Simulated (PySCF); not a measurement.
C3H8BFO, SMILES O(C)B(C)CF. Atoms are numbered in the order given.

```xyz
14

C      2.4509     0.2521     0.1291
O      1.2414    -0.4199     0.3548
B      0.0193     0.0321    -0.0151
C     -0.2394     1.3926    -0.7616
C     -1.1608    -0.9532     0.3745
F     -2.4061    -0.4843     0.0053
H      2.3137     1.2006    -0.4132
H      3.1234    -0.3942    -0.4562
H      2.9371     0.4653     1.0940
H      0.2755     1.4196    -1.7373
H     -1.3132     1.5414    -0.9371
H      0.1398     2.2525    -0.1837
H     -0.9971    -1.9415    -0.0965
H     -1.1564    -1.1350     1.4664
```
Charge 0, spin multiplicity 1.

Geometry: PBE0-D3(BJ)/def2-SVP. A frequency run showed that this geometry is not a minimum. The structure was generated by enumeration, and PubChem lists no compound with its InChIKey, so it may never have been made. The values are those of a single conformer.

Two levels are set side by side: PBE/pcSseg-1 (PySCF) and KT2/pcSseg-1 (PySCF). GIAO shifts against BF3 (¹¹B), CFCl3 (¹⁹F), H2O (¹⁷O), TMS (¹H), TMS (¹³C) at the same level; non-relativistic, no solvent, atoms listed together averaged. Differences are taken from unrounded values.

```
quantity                    KT2     PBE  PBE minus KT2
-----------------------  ------  ------  -------------
δ(¹³C) of C1 (ppm)         57.7    58.7            1.0
δ(¹⁷O) of O2 (ppm)        166.9   179.1           12.2
δ(¹¹B) of B3 (ppm)         41.1    43.4            2.3
δ(¹³C) of C4 (ppm)         -2.4    -2.0            0.4
δ(¹³C) of C5 (ppm)         81.1    84.7            3.6
δ(¹⁹F) of F6 (ppm)       -324.2  -318.2            6.0
δ(¹H) of H13, H14 (ppm)    4.64    4.73           0.10
```

Rough cost on one machine, each run with all the roots and properties that it gave: KT2 against PBE within a factor of 2.
